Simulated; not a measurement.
Results of a calculation; reference values are marked as such.
The nuclear charge of the einsteinium ion Es+ is varied continuously with 98 electrons held in [Rn] 5f11 7s1. Level of theory: scalar-relativistic Kohn-Sham, PBE, spin-unpolarised, spherical densities, point nucleus (a radial shooting solver on a logarithmic mesh with Libxc functionals). By the Hellmann-Feynman theorem dE/dZ = E(electron-nucleus)/Z, the electronic potential at the nucleus. The scalar-relativistic energy here is not variational (the density holds large components alone), so the two differ by a part that grows with Z.

| Z | E (hartree) | E(electron-nucleus)/Z (hartree) | HOMO | e(HOMO) (eV) | <r> HOMO (bohr) |
|---|---|---|---|---|---|
| 98.5 | -33386.1450 | -871.255 | 5f | -5.065 | 1.214 |
| 98.6 | -33474.7369 | -872.864 | 5f | -6.227 | 1.200 |
| 98.7 | -33563.4964 | -874.474 | 7s | -7.315 | 3.714 |
| 98.8 | -33652.4234 | -876.086 | 7s | -8.012 | 3.651 |
| 98.9 | -33741.5184 | -877.700 | 7s | -8.728 | 3.592 |
| 99 | -33830.7815 | -879.316 | 7s | -9.460 | 3.535 |
| 99.1 | -33920.2129 | -880.934 | 7s | -10.208 | 3.482 |
| 99.2 | -34009.8129 | -882.554 | 7s | -10.972 | 3.432 |
| 99.3 | -34099.5818 | -884.177 | 7s | -11.751 | 3.384 |
| 99.4 | -34189.5199 | -885.802 | 7s | -12.545 | 3.338 |
| 99.5 | -34279.6273 | -887.430 | 7s | -13.352 | 3.294 |
| 99.6 | -34369.9045 | -889.059 | 7s | -14.174 | 3.252 |
| 99.7 | -34460.3516 | -890.692 | 7s | -15.009 | 3.212 |
| 99.8 | -34550.9690 | -892.327 | 7s | -15.858 | 3.173 |
| 99.9 | -34641.7569 | -893.964 | 7s | -16.719 | 3.136 |
| 100 | -34732.7157 | -895.604 | 7s | -17.594 | 3.100 |

The central difference of E at Z = 99 is -893.472 hartree, to compare with the third column; the second derivative is -16.8 hartree.

Timing: 16 timed runs behind this took 0.16 to 0.26 s of wall time each (median 0.17 s), on one thread (processor not recorded).
